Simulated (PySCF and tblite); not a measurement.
The numbers below are computed, except where a source is named.
System: C₆H₉B, numbered as in [BH:1]1[CH:2]=[CH:3][CH:4]=[CH:5][CH2:6][CH2:7]1.

For the inversion of the 7-membered ring (1–2–3–4–5–6–7): electronic barrier 7.23 kcal/mol, zero-point change -0.07 kcal/mol, thermal and entropy terms at 200 K a further 0.04 kcal/mol (symmetry numbers apart). The minimum is C1, the saddle C1. The path came from a restrained scan, a climbing-image band and a saddle search at GFN2-xTB; energies are revPBE/pcSseg-1 + D3(BJ)//GFN2-xTB, thermal terms GFN2-xTB. Rates follow Eyring's equation with the number of equivalent paths and no tunnelling. Run with tblite and PySCF.

**Question.** How many equivalent paths lead out of the minimum?

**Answer.** 2: the symmetry number of the minimum is 1, that of the saddle displaced along its mode 1, and since the end is the start again or its mirror image, the same path run backwards is a second way out.

**Question.** Work out the rate at 200 K.

**Answer.** ΔG‡ = 7.20 kcal/mol; k_B T/h = 4.2×10¹² s⁻¹; exp(−ΔG‡/RT) = 1.4×10⁻⁸; times 2 gives k = 1.1×10⁵ s⁻¹. Wigner's tunnelling factor for the 179i cm⁻¹ mode would be 1.07.

Run time: the run behind this (16 atoms in its input) needed 79 s of wall time on one thread of Arm Neoverse V1, with a peak memory of 0.59 GiB. The host was shared with other jobs, which can slow a run.
